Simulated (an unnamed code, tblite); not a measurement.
Forces on MoMe6 (C6H18Mo) at its r2SCAN-D4/def2-SVP geometry. Charge 0, multiplicity 1.

In the def2 sets Mo takes a core potential; there is no spin–orbit coupling. The xTB rows come from tblite.

GFN1-xTB (tblite), largest force 0.63 eV/Å:

```xyz
25
positions Å, forces eV/Å
Mo    0.065   -0.175   -0.127   -0.021    0.050    0.034
C    -1.230    0.090    1.613   -0.320   -0.171    0.512
H    -1.403    1.118    1.956   -0.092   -0.412    0.053
H    -0.720   -0.475    2.414   -0.251    0.249   -0.096
H    -2.200   -0.394    1.408    0.201    0.262    0.182
C    -0.715   -2.107    0.235   -0.086   -0.560   -0.148
H    -0.636   -2.512    1.254   -0.064    0.013   -0.341
H    -0.092   -2.723   -0.445   -0.268    0.055    0.284
H    -1.764   -2.175   -0.102    0.293   -0.108    0.143
C     1.077    1.316    1.108    0.480    0.349    0.207
H     0.444    2.018    1.666    0.394   -0.134   -0.079
H     1.693    1.883    0.386   -0.151   -0.020    0.335
H     1.752    0.797    1.809   -0.215    0.298   -0.085
C     2.100   -0.749   -0.188    0.427   -0.381   -0.133
H     2.385   -1.245    0.756    0.051    0.132   -0.315
H     2.850    0.015   -0.435   -0.139   -0.310    0.066
H     2.086   -1.513   -0.991    0.176    0.239    0.260
C    -1.010    1.691   -0.498   -0.375    0.397   -0.307
H    -0.534    2.213   -1.345   -0.202    0.011    0.317
H    -1.112    2.386    0.345   -0.072   -0.068   -0.415
H    -2.015    1.359   -0.814    0.216    0.273    0.120
C    -0.250   -0.167   -2.218    0.094   -0.209   -0.539
H    -1.266    0.026   -2.590    0.337   -0.087   -0.001
H     0.041   -1.203   -2.487   -0.151    0.356   -0.073
H     0.454    0.527   -2.709   -0.261   -0.224    0.017
```

GFN2-xTB (tblite), largest force 0.62 eV/Å:

```
Mo -0.147 0.384 0.273
C 0.015 -0.018 0.045
H -0.183 -0.571 0.149
H -0.292 0.293 -0.036
H 0.153 0.297 0.283
C -0.044 -0.160 -0.026
H -0.113 -0.178 -0.331
H -0.261 -0.122 0.247
H 0.205 -0.269 0.116
C 0.028 0.036 -0.022
H 0.598 -0.125 -0.063
H -0.146 0.046 0.386
H -0.181 0.396 -0.030
C 0.137 -0.100 -0.019
H 0.202 0.030 -0.295
H 0.042 -0.388 0.036
H 0.303 0.135 0.184
C -0.046 -0.003 -0.011
H -0.272 0.105 0.325
H -0.148 -0.020 -0.600
H 0.182 0.346 0.141
C 0.020 -0.035 -0.164
H 0.320 -0.119 -0.197
H -0.145 0.264 -0.229
H -0.225 -0.226 -0.163
```

PBE-D4/def2-TZVP (unnamed code), largest force 0.22 eV/Å:

```
Mo 0.058 -0.163 -0.119
C -0.090 0.044 0.115
H 0.018 -0.074 -0.027
H -0.020 0.024 -0.048
H 0.058 0.028 0.010
C -0.128 -0.141 0.111
H -0.013 0.038 -0.079
H -0.013 0.026 0.021
H 0.067 0.007 0.027
C 0.046 0.108 0.096
H 0.039 -0.052 -0.044
H -0.033 -0.035 0.031
H -0.040 0.027 -0.043
C 0.211 0.021 0.061
H -0.014 0.038 -0.059
H -0.063 -0.056 0.026
H -0.007 0.028 0.022
C -0.065 0.138 -0.001
H -0.025 -0.035 0.048
H 0.010 -0.055 -0.059
H 0.054 0.008 0.016
C -0.071 0.096 -0.186
H 0.082 -0.009 0.033
H -0.011 0.030 0.018
H -0.050 -0.040 0.031
```

Wall times with 25 atoms in the input: PBE-D4/def2-TZVP single point in the unnamed code, 6.5 s on 4 threads, on Arm Neoverse V2. The hosts were shared with other jobs. The unnamed code was a development build.
